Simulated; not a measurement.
`[GeH3][SiH2][GeH3]` + CH₃OH → `CO[SiH2][GeH3]` + GeH₄  (cleavage of the Si–Ge bond)

Program: an electronic-structure code. Geometries: PBE0-D4/def2-TZVP. ΔE: electronic, gas phase. CCSD(T)/CBS adds triple-zeta CCSD(T) − MP2 to the extrapolated MP2 energy (def2 sets, frozen cores). This one scheme is used for every species. DFT in def2-TZVPP. For Ge outer-core shells are correlated without core-valence functions, which leaves a few kJ/mol of doubt a bond. Scalar relativity is left out up to krypton. One conformer a species, not always the lowest.

```tsv
level	ΔE (kcal/mol)
r2SCANh	-13.5
RPA@PBE/def2-TZVPP	-14.5
```

Question: What does CCSD(T)/CBS give? (An estimate is asked.)

Answer: the program gave: -13.7 kcal/mol. The listed levels differ from it by 0.2, -0.8 kcal/mol.

Question: What do rigid-rotor, harmonic-oscillator terms from PBE0-D4/def2-TZVP frequencies (298.15 K, 1 bar) make of the CCSD(T)/CBS value? (An estimate is asked.)

Answer: The calculation gave: ΔZPE = -1.6 kcal/mol, ΔH = -15.4 kcal/mol, ΔS = -18 J/(mol·K), ΔG = -14.1 kcal/mol.

Largest T1 diagnostic among the species: 0.012.

From BLYP to BHLYP (50 % exact exchange), in def2-TZVPP and without D4, ΔE moves by −2.3 kcal/mol. Leaving LDA and LC-ωPBE aside and taking each functional with its dispersion term where it has one, the values, not all of them listed here, spread over 6.2 kcal/mol, from CAM-B3LYP-D4 to PBE-D4. LDA lies −1.8 kcal/mol from PBE without D4. In def2-TZVPP, CCSD(T) changes the Hartree–Fock value by +4.6 kcal/mol (the triples alone add +0.5 kcal/mol) and MP2 changes it by +3.9 kcal/mol.

CCSD(T)/CBS has its own doubt, a few kJ/mol and more with outer-core shells, so smaller differences from it don't rank the levels.

Wall times of runs on species here (5 to 12 atoms): PBE-D4/def2-TZVPP single point (4 runs), 0.8 to 2.8 s each; CAM-B3LYP-D4/def2-TZVPP single point (4 runs), 0.9 to 4.2 s each; PBE0-D4/def2-TZVP relaxation (4 runs), 2.5 to 44 s each; PBE0-D4/def2-TZVP vibrational analysis (4 runs), 17 s to 2.8 min each. They ran on 2 to 4 threads of Arm Neoverse V1 or Intel Xeon Platinum 8488C (where recorded). Some hosts were shared with other jobs. The program was a development build.
